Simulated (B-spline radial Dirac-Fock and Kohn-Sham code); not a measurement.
ΔSCF core binding energies without Breit or QED terms, calculated with a radial atomic solver.

A sound run for rutherfordium as Rf⁴⁺, configuration [Rn] 5f14 (predicted ground configuration): The ground state converged in 10 iterations, with total energy -38690.10884 Ha, virial ratio 1.75449 and highest orbital energy -64.42 eV. ΔSCF binding energies: K (1s) 157990.6 eV, L3 (2p3/2) 23006.3 eV, M5 (3d5/2) 5071.6 eV.

A second run, with one unsound setting: The ground state converged in 10 iterations, with total energy -37882.42700 Ha, virial ratio 1.79563 and highest orbital energy -74.30 eV. ΔSCF binding energies: K (1s) 159339.1 eV, L3 (2p3/2) 24045.9 eV, M5 (3d5/2) 5830.4 eV.

```
iter   energy (Ha)        error
   1   -37806.39160937  1.32e+01
   2   -37877.29010058  1.92e+00
   3   -37881.79744774  6.33e-01
   4   -37882.32821632  2.46e-01
   5   -37882.42139182  7.28e-02
   6   -37882.42693704  3.55e-03
   7   -37882.42700229  5.44e-04
   8   -37882.42700469  5.07e-05
   9   -37882.42700471  1.89e-06
  10   -37882.42700471  9.25e-08
```

Question: Which fault fits the second run best?
A. overfilled shell
B. tolerance below the noise
C. mesh too coarse
D. too few iterations

Answer: C. The input had h = 0.9: h is too large to resolve the orbitals.
